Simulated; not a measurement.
Reactions of CH₅ClGeSe (`[CH3][GeH]([Cl])[SeH]`).

Isolated molecules relaxed with PBE0-D4/def2-TZVP; ΔE leaves out vibrations. CCSD(T)/CBS is the MP2 limit (def2-TZVPP, def2-QZVPP) plus CCSD(T) − MP2 in def2-TZVPP, frozen cores. This one scheme is used for every species. DFT in def2-TZVPP. For Ge, Se outer-core shells are correlated without core-valence functions, which leaves a few kJ/mol of doubt a bond. Scalar relativity is left out up to krypton. Each species was taken in one conformer, which may not be the lowest. Close contacts that the SMILES don't draw, and that count in the energies: Se···Al 2.75 Å in `[AlH2][BH]C[SeH]`.

| reaction | ωB97M-V (eV) | CCSD(T)/CBS(def2) (eV) |
| --- | --- | --- |
| `[CH3][GeH]([Cl])[SeH]` + HCl → `[CH3][GeH]([Cl])[Cl]` + H₂Se | -0.20 | -0.14 |
| `[CH3][GeH]([Cl])[SeH]` + H₂S → `[CH3][GeH]([SH])[Cl]` + H₂Se | 0.11 | 0.13 |
| `[CH3][GeH]([Cl])[SeH]` + `C#CC=C` → `C=CC#C[SeH]` + `[CH3][GeH2][Cl]` | 1.08 | 1.11 |
| `[CH3][GeH]([Cl])[SeH]` + H–F → `[CH3][GeH]([F])[Cl]` + H₂Se | -0.11 | 0.00 |
| `[CH3][GeH]([Cl])[SeH]` + `CC[SiH2][SiH3]` → `CC[SiH2][SeH]` + `[CH3][GeH]([SiH3])[Cl]` | -0.20 | -0.20 |
| `[CH3][GeH]([Cl])[SeH]` + `CO[Si](C)(N)F` → `CO[Si](C)(F)[SeH]` + `[CH3][GeH]([NH2])[Cl]` | 0.57 | 0.53 |
| `[CH3][GeH]([Cl])[SeH]` + `O[SiH]` → `CO[SiH]` + `[Cl][GeH2][SeH]` | 0.99 | 1.06 |
| `[CH3][GeH]([Cl])[SeH]` + `C[BH][AlH2]` → `[CH3][GeH2][Cl]` + `[AlH2][BH]C[SeH]` | 0.90 | 0.89 |
| `[CH3][GeH]([Cl])[SeH]` + `[SiH3][SeH]` → `[SeH][SiH2][SeH]` + `[CH3][GeH2][Cl]` | -0.01 | -0.02 |
| `[CH3][GeH]([Cl])[SeH]` + H–F → `[CH3][GeH]([F])[SeH]` + HCl | 0.11 | 0.17 |

Largest T1 diagnostic: 0.016, for `O[SiH]`.

Wall-clock times of runs on species here (2 to 14 atoms): PBE0-D4/def2-TZVPP single point (25 runs), 0.15 to 8 s each on 2 to 4 threads, plus one NVIDIA H100 GPU for 2 of the runs; PBE0-D4/def2-TZVP vibrational analysis (20 runs), 1.2 s to 3.1 min each on 2 to 4 threads, plus one NVIDIA H100 GPU for one of the runs. They ran on various AMD EPYC and Arm Neoverse processors (where recorded). Some hosts and some GPUs were shared with other jobs. The program was a development build.
